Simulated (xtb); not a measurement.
Intended: C3H3 (SMILES [CH]1C=C1), doublet, geometry from GFN2-xTB, atoms displaced at random by about 0.06 Å a coordinate, xtb 6.7.1 with GFN2-xTB.

The xtb input:
```
$ xtb mol.xyz --gfn 2 --chrg 0 --uhf 1 --hess --json

# file mol.xyz
6

C      0.11025215     0.01317234     0.74683568
C      0.09258787    -0.72629504    -0.35446501
C      0.00067636     0.68512535    -0.35409319
H     -0.72100226     0.09737180     1.64062982
H      0.13541180    -1.59221338    -1.01938769
H     -0.02271779     1.69559152    -0.92644712
```

Output, abridged:

```
   ID    Z sym.   atoms
    1    6 C      1-3
    2    1 H      4-6

           -------------------------------------------------
          |                Calculation Setup                |
           -------------------------------------------------

           -------------------------------------------------
          |                 G F N 2 - x T B                 |
           -------------------------------------------------

          ...................................................
          :                      SETUP                      :
          :.................................................:
          :  # basis functions                  15          :
          :  # atomic orbitals                  15          :
          :  # shells                            9          :
          :  # electrons                        15          :
          :  max. iterations                   250          :
          :  Hamiltonian                  GFN2-xTB          :
          :  restarted?                      false          :
          :  GBSA solvation                  false          :
          :  PC potential                    false          :
          :  electronic temp.          300.0000000     K    :
          :  accuracy                    1.0000000          :
          :  -> integral cutoff          0.2500000E+02      :
          :  -> integral neglect         0.1000000E-07      :
          :  -> SCF convergence          0.1000000E-05 Eh   :
          :  -> wf. convergence          0.1000000E-03 e    :
          :  Broyden damping             0.4000000          :
          :  net charge                          0          :
          :  unpaired electrons                  1          :
          ...................................................

 iter      E             dE          RMSdq      gap      omega  full diag
   1     -7.8381966 -0.783820E+01  0.600E+00    0.36       0.0  T
   2     -7.7694363  0.687603E-01  0.551E+00    0.43       1.0  T
   3     -7.8209487 -0.515124E-01  0.418E+00    0.65       1.0  T
   4     -7.8409779 -0.200292E-01  0.285E+00    0.23       1.0  T
   5     -7.8495845 -0.860655E-02  0.222E+00    0.21       1.0  T
   6     -7.8574452 -0.786075E-02  0.147E+00    0.15       1.0  T
   7     -7.8519129  0.553233E-02  0.203E+00    0.01       1.0  T
   8     -7.8628652 -0.109523E-01  0.240E-01    0.05       1.0  T
   9     -7.8624099  0.455308E-03  0.485E-01    0.04       1.0  T
[...]
         :: total energy              -7.690196964674 Eh    ::
[...]
   ------------------------------------------------------------------------
   ------------------------------------------------------------------------

   temp. (K)  partition function   enthalpy   heat capacity  entropy
                                   cal/mol     cal/K/mol   cal/K/mol   J/K/mol
 298.15  VIB   1.27                  397.919      4.186      1.814
         ROT  0.710E+04              888.752      2.981     20.603
         INT  0.903E+04             1286.671      7.167     22.417
         TR   0.236E+27             1481.254      4.968     36.899
         TOT                        2767.9249    12.1349    59.3159   248.1777

       T/K    H(0)-H(T)+PV         H(T)/Eh          T*S/Eh         G(T)/Eh
   ------------------------------------------------------------------------
    298.15    0.441097E-02    0.361724E-01    0.281829E-01    0.798951E-02
   ------------------------------------------------------------------------

         :::::::::::::::::::::::::::::::::::::::::::::::::::::
         ::                  THERMODYNAMIC                  ::
         :::::::::::::::::::::::::::::::::::::::::::::::::::::
         :: total free energy          -7.682207451896 Eh   ::
         ::.................................................::
         :: total energy               -7.690196964676 Eh   ::
         :: zero point energy           0.031761435761 Eh   ::
         :: G(RRHO) w/o ZPVE           -0.023771922981 Eh   ::
         :: G(RRHO) contrib.            0.007989512780 Eh   ::
         :::::::::::::::::::::::::::::::::::::::::::::::::::::
imag cut-off (cm-1) :    5.00
 found            2  significant imaginary frequencies
 writing imag mode distorted coords to xtbhess.xyz
 for further optimization.

           -------------------------------------------------
          | TOTAL ENERGY               -7.690196964676 Eh   |
          | TOTAL ENTHALPY             -7.654024559811 Eh   |
          | TOTAL FREE ENERGY          -7.682207451896 Eh   |
          | GRADIENT NORM               0.331048235565 Eh/α |
          | HOMO-LUMO GAP               0.061765798584 eV   |
           -------------------------------------------------
########################################################################
[WARNING] Runtime exception occurred
-1- hessian_numhess: Hessian on incompletely optimized geometry!
########################################################################

normal termination of xtb
```

Question: What went wrong, and how is it mended?

Answer: --hess was run on a geometry that wasn't optimised. The run ends without an error, but with the wrong result: -7.69020 Eh against -7.75026 Eh for the correct input (37.69 kcal/mol). Signs: gap 0.06 eV in place of 1.50 eV; gradient norm 0.331 Eh/bohr in place of 0.001 Eh/bohr. Mend: use --ohess.
```diff
-$ xtb mol.xyz --gfn 2 --chrg 0 --uhf 1 --hess --json
+$ xtb mol.xyz --gfn 2 --chrg 0 --uhf 1 --ohess --json
```
